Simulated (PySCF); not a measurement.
Species: C6H10BN3.
Numbering: `[NH2:1][B:2]([NH2:3])[NH:4][c:5]1[cH:6][cH:7][cH:8][cH:9][cH:10]1` (hydrogens: H11, H12 on N1; H13, H14 on N3; H15 on N4; H16 on C6; H17 on C7; H18 on C8; H19 on C9; H20 on C10)

Computed by this run: PBE0-D3(BJ)/def2-SVP geometry optimisation, gas phase (PySCF 2.14.0); density fitting, grid level 1; the optimiser is geomeTRIC in internal coordinates, started from a GFN2-xTB structure with every atom displaced at random (about 0.01 Å).

Step 5: E = -11513.4023 eV
```
atom  x, y, z in Å  |  force x, y, z in eV/Å
N1      2.0322    1.3593   -0.5997    0.028  -0.026  -0.038
B2      2.1458    0.0745    0.0030    0.032   0.009   0.004
N3      3.4218   -0.4418    0.3627   -0.036  -0.101   0.079
N4      0.9778   -0.7474    0.2590    0.091  -0.007  -0.058
C5     -0.3683   -0.4220    0.2458    0.018  -0.003   0.023
C6     -0.8156    0.9053    0.3851   -0.088  -0.015   0.003
C7     -2.1773    1.1930    0.3839    0.014  -0.011  -0.005
C8     -3.1282    0.1813    0.2566   -0.041   0.002  -0.001
C9     -2.6937   -1.1381    0.1321    0.009   0.026  -0.009
C10    -1.3361   -1.4368    0.1221    0.031   0.019   0.009
H11     2.8627    1.8933   -0.8102   -0.012   0.040  -0.055
H12     1.2580    1.5679   -1.2145   -0.033   0.067   0.030
H13     3.5292   -1.2332    0.9800    0.032   0.016   0.038
H14     4.2830    0.0574    0.1969   -0.010  -0.020  -0.024
H15     1.1469   -1.7378    0.3829   -0.009   0.013  -0.016
H16    -0.0835    1.7027    0.5166   -0.019  -0.014   0.011
H17    -2.4982    2.2319    0.4992   -0.006  -0.003  -0.003
H18    -4.1943    0.4169    0.2595   -0.006   0.000   0.001
H19    -3.4207   -1.9485    0.0331    0.000   0.003   0.006
H20    -1.0075   -2.4748    0.0127    0.005   0.004   0.005
```

Step 6: E = -11513.4093 eV
```
atom  x, y, z in Å  |  force x, y, z in eV/Å
N1      2.0515    1.3661   -0.6040    0.087  -0.062  -0.032
B2      2.1598    0.0794   -0.0005   -0.038   0.029   0.019
N3      3.4198   -0.4723    0.3663    0.039   0.041  -0.012
N4      0.9826   -0.7282    0.2545   -0.056  -0.015  -0.014
C5     -0.3650   -0.4062    0.2463    0.024  -0.021   0.004
C6     -0.8287    0.9157    0.3844    0.005   0.002  -0.013
C7     -2.1928    1.1920    0.3814   -0.010   0.013   0.002
C8     -3.1367    0.1736    0.2557    0.031  -0.002   0.000
C9     -2.6853   -1.1404    0.1347   -0.021  -0.033  -0.006
C10    -1.3252   -1.4282    0.1255   -0.016   0.028   0.008
H11     2.8710    1.9072   -0.8410    0.001  -0.016   0.016
H12     1.2539    1.5946   -1.1809   -0.034   0.017   0.026
H13     3.5131   -1.2537    0.9984   -0.024   0.018   0.013
H14     4.2940   -0.0020    0.1854    0.010  -0.002  -0.015
H15     1.1465   -1.7198    0.3741    0.006   0.007  -0.014
H16    -0.1054    1.7208    0.5159   -0.009   0.003   0.015
H17    -2.5221    2.2286    0.4942    0.002   0.001  -0.001
H18    -4.2052    0.3986    0.2583    0.005  -0.003  -0.001
H19    -3.4037   -1.9588    0.0393   -0.002  -0.004   0.001
H20    -0.9883   -2.4638    0.0188   -0.002  -0.001   0.002
```

Task: Estimate the geometry and energy of step 7. (The exact step hangs on the optimiser's Hessian estimate; all steps are aligned on step 6, rigid shifts and turns removed.)

Result: E = -11513.4107 eV, largest force 0.091 eV/Å
```
atom  x, y, z in Å  |  force x, y, z in eV/Å
N1      2.0693    1.3641   -0.6128   -0.026  -0.041  -0.056
B2      2.1620    0.0803   -0.0029   -0.013   0.083  -0.012
N3      3.4201   -0.4748    0.3663    0.000  -0.010   0.003
N4      0.9798   -0.7207    0.2518   -0.039  -0.047   0.011
C5     -0.3682   -0.4018    0.2466    0.016   0.025   0.003
C6     -0.8341    0.9191    0.3879    0.008  -0.013  -0.013
C7     -2.1990    1.1908    0.3842    0.007  -0.021  -0.001
C8     -3.1376    0.1678    0.2560   -0.074   0.015   0.001
C9     -2.6889   -1.1470    0.1339    0.064   0.064   0.009
C10    -1.3269   -1.4255    0.1258    0.012  -0.054  -0.007
H11     2.8937    1.8939   -0.8567   -0.001  -0.004   0.025
H12     1.2632    1.6135   -1.1704    0.016  -0.001   0.037
H13     3.5027   -1.2424    1.0166    0.009   0.005   0.006
H14     4.2986   -0.0172    0.1738   -0.004  -0.002   0.001
H15     1.1429   -1.7128    0.3675    0.016  -0.005  -0.009
H16    -0.1138    1.7260    0.5253    0.006   0.005   0.003
H17    -2.5325    2.2259    0.4990   -0.004  -0.007  -0.002
H18    -4.2063    0.3910    0.2583   -0.007   0.006   0.000
H19    -3.4052   -1.9673    0.0382    0.007   0.009   0.001
H20    -0.9859   -2.4596    0.0186    0.009  -0.007   0.000
```

The energy changes by -0.0014 eV. The first-order estimate −F·Δx gives -0.0036 eV and the mean of the old and new forces, exact on a quadratic surface, -0.0014 eV. The step makes an angle of 71° with the force vector and moves no atom by more than 0.031 Å.

What follows is the cost of the whole optimisation. Hardware: one thread of an Arm Neoverse N1, shared host. Cost: 7.2 min, 0.79 GiB resident at most.
